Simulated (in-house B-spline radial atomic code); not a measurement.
A radial electron density 4πr²n(r) was computed for an atom or ion in its tabulated ground configuration with a B-spline radial code for spherical atoms; method: Dirac-Hartree-Fock, average of configuration. Columns: r (bohr), 4πr²n(r) (electrons per bohr), bar.

```
0.000363     3.37 #
0.000451    4.705 #
 0.00056    6.525 ##
0.000696    9.006 ##
0.000865    12.35 ###
 0.00107    16.68 #####
 0.00133    22.49 ######
 0.00166    30.13 ########
 0.00206    39.53 ###########
 0.00256    51.08 ##############
 0.00318    64.62 ##################
 0.00395    79.69 ######################
 0.00491    95.33 ##########################
  0.0061    109.8 ##############################
 0.00757    120.8 #################################
 0.00941    126.4 ###################################
  0.0117    125.4 ###################################
  0.0145    119.4 #################################
   0.018    112.9 ###############################
  0.0224    112.8 ###############################
  0.0278    123.9 ##################################
  0.0346    143.7 ########################################
   0.043    159.4 ############################################
  0.0534    157.8 ############################################
  0.0663    140.5 #######################################
  0.0824    128.2 ###################################
   0.102    137.9 ######################################
   0.127    153.1 ##########################################
   0.158    139.3 ######################################
   0.196    103.4 #############################
   0.244    89.27 #########################
   0.303    102.8 ############################
   0.376      100 ############################
   0.467    68.35 ###################
    0.58    40.03 ###########
   0.721    30.48 ########
   0.896    26.12 #######
    1.11    18.15 #####
    1.38    9.818 ###
    1.72    4.432 #
    2.13     1.73 
    2.65   0.4856 
    3.29  0.08363 
    4.09 0.007099 
    5.08 0.000249 
    6.31 2.869e-06
```

**Question.** Which atom or ion is it?
A. Ra6+
B. Bi5+
C. At5+
D. Rn5+

**Answer.** C. The area under the curve, ∫4πr²n dr = ∫r·4πr²n d(ln r) on this logarithmic grid, is 80 electrons, which only this option has. The configuration is [Xe] 4f14 5d10 6s2.

Run time: a run of the calculation behind this needed 1.6 s of wall time on one thread (processor not recorded).
